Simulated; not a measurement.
```yaml
crystal:
  periodic: [false, false, false]
  atoms:
    - {symbol: Si, position_ang: [0.982762, -0.711977, -1.197347]}
    - {symbol: C, position_ang: [-0.048974, -0.231237, 0.258875]}
    - {symbol: C, position_ang: [-0.108064, 0.470381, 0.990396]}
    - {symbol: C, position_ang: [-0.967239, 1.605269, 1.764271]}
    - {symbol: S, position_ang: [-1.501563, 0.549655, 0.423341]}
    - {symbol: H, position_ang: [1.186913, 0.282910, -2.162076]}
    - {symbol: H, position_ang: [2.162477, -1.428520, -0.690145]}
    - {symbol: H, position_ang: [0.055040, -1.735027, -1.864447]}
    - {symbol: H, position_ang: [-1.401191, 1.343992, 2.651239]}
basis:
  gaussian: {orbitals: def2-TZVPP}
hamiltonian: {xc: {name: HF}}
correlation: {active_space: {window: {electrons: 3, orbitals: 2}}}
output: {forces: true}
```

```sh
$ dft run in.yaml --threads 2 --pin off --events-out ev --progress --plain --max-ram 4352MiB
```

(1) How does the program answer? (An estimate is asked.)

Results:

(1) Computed: The run stopped with an error.
```
Functional definition: HF
1364 factors; integrals over basis functions are off by at most 1.3e-3 eV
mean field evaluation 1: about -21818.2095 eV, gradient 3.6e1 eV
mean field evaluation 2: about -21818.6883 eV, gradient 3.6e1 eV
mean field evaluation 4: about -21822.0456 eV, gradient 5.6e0 eV
mean field evaluation 8: about -21822.1533 eV, gradient 5.3e-1 eV
mean field evaluation 16: about -21822.1560 eV, gradient 1.9e-6 eV
mean field -21822.15599635 eV, -801.9494412773 hartree, gradient 1.9e-6 eV, S^2 0.000000; 0 other end points of the search recorded, 0 dependent functions left out
reference -21822.15599635 eV, -801.9494412773 hartree; 26, 26 occupied and 207, 207 virtual orbitals, 1364 factors
Error: 3 electrons in 2 orbitals form no window around the highest filled level of the reference
```

The run that failed lasted 6 s of wall time on 2 threads of Arm Neoverse V1. The host was shared with other jobs. The program was a development build.
